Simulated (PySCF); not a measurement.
Two species compared at the same levels of theory.

First species: C₄H₇F₃O₂.
SMILES with atom numbers: `[CH3:1][O:2][C@:3]([CH3:4])([F:5])[O:6][CH:7]([F:8])[F:9]` (hydrogens: H10, H11, H12 on C1; H13, H14, H15 on C4; H16 on C7)

Second species: Ge(CF3)2H2, C2H2F6Ge.
InChI=1S/C2H2F6Ge/c3-1(4,5)9-2(6,7)8/h9H2

Levels: CAM-B3LYP/def2-SVPD for HOMO energy, LUMO energy, HOMO–LUMO gap and static isotropic polarisability; TDDFT CAM-B3LYP/def2-SVPD for lowest singlet excitation. Geometries: PBE0-D3(BJ)/def2-SVP. Each species is one conformer at its optimised geometry, gas phase, non-relativistic unless stated. Electronic properties by PySCF.

Dipoles, sizes and rotational constants follow the conformer. The torsions of the flexible species, by atom-mapped SMILES:
- `[CH3:1][O:2][C@:3]([CH3:4])([F:5])[O:6][CH:7]([F:8])[F:9]`: C1–O2–C3–C4 -179°, O2–C3–O6–C7 170°, C3–O6–C7–F8 -154°

Problem. Which has the higher static isotropic polarisability?

Solution. The first: 61.1 au against 59.8 au, a difference of 1.3 au.

Problem. Which of the two has the higher LUMO energy, and by how much?

Solution. The first: 1.25 eV against 0.67 eV, a difference of 0.58 eV.

Problem. Which has the higher HOMO energy?

Solution. The first: -10.46 eV against -11.20 eV, a difference of 0.74 eV.

Problem. Which of the two has the higher HOMO–LUMO gap, and by how much?

Solution. The second: 11.87 eV against 11.71 eV, a difference of 0.16 eV.

On the first: S1 lies 3.03 eV below the HOMO–LUMO gap; its leading configuration is HOMO→LUMO, weight 0.75. No computed singlet falls in the visible range (750 to 380 nm, 1.65 to 3.26 eV); S1 lies 5.42 eV above its blue end.

On the second: The 15 singlets span 8.68 to 10.62 eV, and their oscillator strengths add up to 1.61. The polarisability is 8.87 Å³ as a volume (1 au = 0.148185 Å³), or 0.60 au for each of the 100 electrons. Relativistic effects, spin–orbit coupling among them, are left out although an element past zinc is present.

Of two timed runs behind this (TDDFT CAM-B3LYP/def2-SVPD; inputs of 11 to 16 atoms), the shorter took 80 s of wall time and the longer 1.8 min, on one thread of Arm Neoverse V2 or Intel Xeon Platinum 8488C. The hosts were shared with other jobs, which can slow a run.
